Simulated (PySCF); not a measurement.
**Ionisation energy of Rf⁷⁴⁺ by level of theory**

Rf⁷⁴⁺ [Ar] 3d10 4s2 (1S) → Rf⁷⁵⁺ [Ar] 3d10 4s1 (2S), as a difference of total energies. Computed with PySCF 2.14 in an uncontracted even-tempered set (17 s from 14 bohr⁻², ratio 2.5; 14 p from 19 bohr⁻², ratio 2.5; 7 d from 33 bohr⁻², ratio 2.5; 4 f from 81 bohr⁻², ratio 2.7; 4 g from 120 bohr⁻², ratio 2.7), with the spin-free X2C one-electron Hamiltonian (Gaussian nucleus). Correlated levels: outer shells: [Ne] frozen; virtual orbitals above 40 to 60 times the deepest correlated orbital energy dropped. The calculations carry no spin-orbit coupling.

```
                method  ionisation energy (eV)
                   UHF                  6462.1
                   LDA                  6474.7
                   PBE                  6477.3
                  PBE0                  6473.7
                r2SCAN                  6467.2
                  BP86                  6476.0
                PBEsol                  6474.4
    MP2 (outer shells)                  6465.0
SCS-MP2 (outer shells)                  6464.9
```

Question: How much does correlation contribute at MP2 (outer shells)?

Answer: 6465.0 − (6462.1) = 2.9 eV, measured against UHF.

Breit and QED terms and the two-electron picture change are absent.

For comparison: 6470 ± 90 eV (theoretical estimate listed by NIST; NIST Atomic Spectra Database, ionization energies).
